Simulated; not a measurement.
Here is a job for the program.
Input:
```yaml
crystal:
  periodic: [false, false, false]
  atoms:
    - {symbol: Si, position_ang: [0.01921758, 1.02177692, 0.66747900]}
    - {symbol: H, position_ang: [-0.43006669, 2.36503207, 0.26011259]}
    - {symbol: Si, position_ang: [0.00702078, -0.89416620, -0.51957417]}
    - {symbol: H, position_ang: [0.81894889, -0.88144975, -1.74910277]}
    - {symbol: H, position_ang: [-1.32097621, -1.35750819, -0.95874128]}
    - {symbol: H, position_ang: [0.56475699, -1.91262422, 0.37706385]}
basis:
  gaussian:
    orbitals: 6-31G
hamiltonian:
  xc: cam_b3lyp
magnetization: {spin_polarized: true, initial_magnetization: 2}
```

Task: Estimate the total energy that CAM-B3LYP/6-31G returns for this input.

Result: -581.1992 Eh

Task: Estimate the number of basis functions that CAM-B3LYP/6-31G returns for this input.

Result: 34

Task: What is the computed <S^2> (CAM-B3LYP/6-31G)?

Result: 2.003
